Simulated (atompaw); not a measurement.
# Cutoff test, sulfur (S), PAW (atompaw)

| Property | Result |
| --- | --- |
| Element | S |
| Generator | atompaw 4.2.0.5 |
| Type | PAW |
| Functional | PBEsol |
| Relativity | scalar-relativistic |
| Frozen core | [Ne] |
| Valence charge | 6 |
| Reference configuration | 3s2 3p4 |
| Partial waves | 3s (bound): rc 1.60 bohr; 3s channel at 0.95 Ry: rc 1.60 bohr; 3p (bound): rc 1.60 bohr; 3p channel at 2.75 Ry: rc 1.60 bohr |
| Local potential | troulliermartins scheme with l = 2 at 0 Ry, radius 1.10 bohr |
| Core correction | smooth core density matched at 1.15 bohr |
| Augmentation charge | besselshape compensation charge, radius 1.50 bohr; PAW radius 1.60 bohr; waves and projectors: custom polynom vanderbiltortho |

The pseudo-atom Hamiltonian at the reference potential is diagonalised in spherical Bessel functions j_l(qr) that vanish at 20 bohr, with q² up to the cutoff. All-electron valence levels (Ry): 3s -1.2638, 3p -0.5129.

**Question.** How do the lowest levels (Ry) of each channel move with the cutoff, and are there ghosts?

**Answer.**

```
cutoff (Ry)       s #1     s #2     p #1    d #1    d #2    f #1    f #2  Σ f·Δε (mRy)
          8    -1.2538  -0.0212  -0.4915  0.0712  0.1593  0.1172  0.2506         105.5
         10    -1.2560  -0.0213  -0.5056  0.0711  0.1588  0.1172  0.2506          44.7
         15    -1.2608  -0.0215  -0.5126  0.0710  0.1580  0.1172  0.2506           7.3
         18    -1.2626  -0.0216  -0.5127  0.0710  0.1575  0.1172  0.2506           3.3
         25    -1.2637  -0.0216  -0.5128  0.0709  0.1571  0.1172  0.2506           0.7
         30    -9.9009  -1.2631  -0.5129  0.0709  0.1568  0.1172  0.2506           1.5
         40   -65.8303  -1.2637  -0.5129  0.0709  0.1564  0.1172  0.2506           0.2
         45   -83.1885  -1.2637  -0.5129  0.0709  0.1563  0.1172  0.2506           0.1
        400  -118.2965  -1.2638  -0.5129  0.0708  0.1559  0.1172  0.2506           0.0
```

Result: ghost state, extra bound levels that the all-electron valence spectrum of the same l lacks: s at -1609.5 eV (a true bound ghost makes a file unfit for plane-wave use); 10 mRy is reached at 15 Ry and 1 mRy at 35 Ry.

Timing: the atompaw run behind this took 1.5 s of wall time on one thread (processor not recorded).
